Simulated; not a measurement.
Two structures of C2H11NSi, singlet, reached by relaxing down either side of one saddle point (PBE0-D4/def2-TZVP). Energies are electronic, without zero-point energy. Computed with an electronic-structure code (basis: def2-TZVPP and def2-QZVPP); correlated methods freeze the cores. Extrapolation: Hartree–Fock as exp(−7.88 √X), correlation as X^−2.97. First:

```
15
angstrom
Si -1.9091 -0.3917 0.5187
N -0.6979 -0.9412 -0.5677
C -0.2543 -0.1646 -1.7059
H -1.4997 0.9379 1.0456
H -3.2692 -0.2181 -0.0787
H -2.0094 -1.3905 1.6142
H 1.4205 0.0433 0.7880
C 2.1218 0.7816 1.1774
H -0.6039 -1.9359 -0.6967
H -0.8990 -0.2659 -2.5888
H -0.2305 0.8948 -1.4366
H 0.7634 -0.4423 -1.9943
H 3.1192 0.3469 1.2418
H 1.8013 1.0994 2.1695
H 2.1471 1.6461 0.5137
```

Second:

Si1  (-0.946, 0.269, 1.613)
N2  (0.303, -1.254, -0.967)
C3  (0.195, -0.389, -2.129)
H4  (-1.756, 0.877, 2.710)
H5  (-1.779, 0.340, 0.382)
H6  (-0.726, -1.156, 1.974)
H7  (1.106, -1.865, -1.043)
C8  (0.658, 1.211, 1.435)
H9  (-0.512, -1.849, -0.885)
H10  (-0.664, 0.274, -2.004)
H11  (1.083, 0.245, -2.193)
H12  (0.084, -0.909, -3.090)
H13  (1.263, 0.756, 0.650)
H14  (1.221, 1.193, 2.370)
H15  (0.468, 2.255, 1.176)
(Å)

Which bonds change from the first to the second?

CH₇NSi ([CH3][NH][SiH3]) + CH₄ → CH₆Si ([CH3][SiH3]) + CH₅N ([CH3][NH2]); bonds formed: Si1–C8, N2–H7; bonds broken: Si1–N2, H7–C8.

Give the saddle point's structure and its height above each. (Judge from chemistry; the value comes from the calculation.)

By the calculation: 61.29 kcal/mol above the first and 50.67 kcal/mol above the second (CCSD(T) at an estimated basis limit (MP2 extrapolated from triple and quadruple zeta, plus CCSD(T) − MP2 in triple zeta)).
Si1  (-0.985, -0.051, 0.838)
N2  (-0.051, -0.754, -0.617)
C3  (-0.285, -0.114, -1.909)
H4  (-1.198, 1.416, 0.824)
H5  (-2.339, -0.539, 0.347)
H6  (-0.863, -0.790, 2.118)
H7  (0.803, -0.303, 0.041)
C8  (1.283, 0.544, 1.267)
H9  (-0.099, -1.767, -0.673)
H10  (-1.331, -0.199, -2.211)
H11  (-0.034, 0.945, -1.820)
H12  (0.349, -0.555, -2.681)
H13  (2.036, -0.185, 1.598)
H14  (0.911, 1.023, 2.177)
H15  (1.803, 1.328, 0.701)
(Å)

No T1 diagnostic of these runs exceeds 0.011.

Labels in which every atom is bracketed show which atoms are joined, not bond orders.

For scale, one of the runs: CCSD(T)/def2-TZVPP, 289 basis functions, launched by `dft run in.yaml --threads 8 --pin off --events-out ev --progress --plain --max-ram 19148MiB`. The run took 93 s on 8 CPU threads of an Arm Neoverse V2 (shared host), with 9 GiB of host memory at its peak.
